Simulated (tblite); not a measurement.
Species: C3H12OSi2.
Bonds: C1–C2, C2–C3, C3–Si4, Si4–O5, O5–Si6. Hydrogens: H7, H8, H9 on C1; H10, H11 on C2; H12, H13 on C3; H14, H15 on Si4; H16, H17, H18 on Si6.

Computed with GFN2-xTB (tblite), gas phase: nudged elastic band of 9 images (0 to 8), spring 0.2 eV/Å², climbing image at the end, force threshold 0.05 eV/Å. No saddle search or frequency run followed, so the top image need not be a first-order saddle, and its height can exceed the method's true barrier by a kcal/mol or more.

The band describes a rotation about C2–C3 (chain CH2 carbon, sp3 carbon bound to silicon), followed by the dihedral C1–C2–C3–Si4, from the optimised start (-64°) to a second optimised geometry at 61°.

**Question.** How does the energy change from image to image?

**Answer.** 
| image | dihedral (°) | E (kJ/mol) | C2–C3 (Å) | C1···Si4 (Å) | largest true force (eV/Å) |
| --- | --- | --- | --- | --- | --- |
| 0 | -64 | 0.00 | 1.527 | 3.35 | 0.01 |
| 1 | -49 | 1.40 | 1.528 | 3.21 | 0.02 |
| 2 | -34 | 6.10 | 1.532 | 3.13 | 0.04 |
| 3 | -18 | 12.38 | 1.537 | 3.10 | 0.04 |
| 4 | 1 | 15.19 | 1.540 | 3.09 | 0.03 |
| 5 | 19 | 12.02 | 1.537 | 3.11 | 0.05 |
| 6 | 36 | 6.28 | 1.532 | 3.16 | 0.06 |
| 7 | 53 | 2.32 | 1.528 | 3.28 | 0.04 |
| 8 | 61 | 0.00 | 1.527 | 3.33 | 0.01 |

Barriers of this band. The top is image 4 at 1°: 15.2 kJ/mol in either direction, as the ends lie within 0.002 eV of each other (their dihedrals are equal and opposite within 4°). The central bond is 0.013 Å longer at the top than at the start.

Other torsions move too; by image: C2–C3–Si4–O5 (-167, -166, -167, -169, -171, -174, -176, -175, 165°); C3–Si4–O5–Si6 (-23, -21, -18, -15, -14, -9, -1, 0, 69°).

**Question.** What rate follows at 250 K for crossing this barrier forward?

**Answer.** Taking the electronic barrier for the free energy of activation (no zero-point or entropy terms, transmission 1), rate = (kT/h)·exp(−ΔE/kT) ≈ 3 × 10^9 s⁻¹, whose inverse is 3 × 10^-10 s. An error of 1 kcal/mol in the barrier changes this by a factor of 7, and the method and the loose band can each miss by that much or more.

**Question.** How long is the path, and how are the images spaced?

**Answer.** Cartesian distances between aligned neighbours (all atoms, Å): 0.74, 0.76, 0.77, 0.78, 0.77, 0.79, 0.89, 0.94; the sum is 6.44 Å, and the top lies 47 % of the way along.

What follows is the cost of the whole band run. Time: 8.4 s; peak memory 0.19 GiB. Hardware: one thread of an Arm Neoverse N1, shared host with 64 logical CPUs at a one-minute load of 41.
